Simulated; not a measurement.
```yaml
crystal:
  periodic: [false, false, false]
  atoms:
    - {symbol: O, position_ang: [2.647305, 0.986365, 0.035575]}
    - {symbol: C, position_ang: [1.433284, 0.525603, 0.013771]}
    - {symbol: C, position_ang: [0.329128, 0.041784, -0.043053]}
    - {symbol: Ge, position_ang: [-1.398759, -0.710242, -0.126472]}
    - {symbol: H, position_ang: [2.679121, 1.827666, 0.506730]}
    - {symbol: H, position_ang: [-2.403695, 0.288255, 0.465607]}
    - {symbol: H, position_ang: [-1.761422, -1.001178, -1.589588]}
    - {symbol: H, position_ang: [-1.432762, -2.015353, 0.681628]}
basis:
  gaussian: {orbitals: 6-31G}
hamiltonian: {xc: {name: wB97M-V}, dispersion: d4}
```

```sh
$ dft run in.yaml --threads 2 --pin off --events-out ev --progress --plain --max-ram 4352MiB
```

(1) How does the program answer? (Best estimate.)

Answers

(1) The calculation gave: The program refused the input.
```
Error: invalid value for `hamiltonian.dispersion`: no damping is tabulated for this functional; type it, or the functional that lends it
```
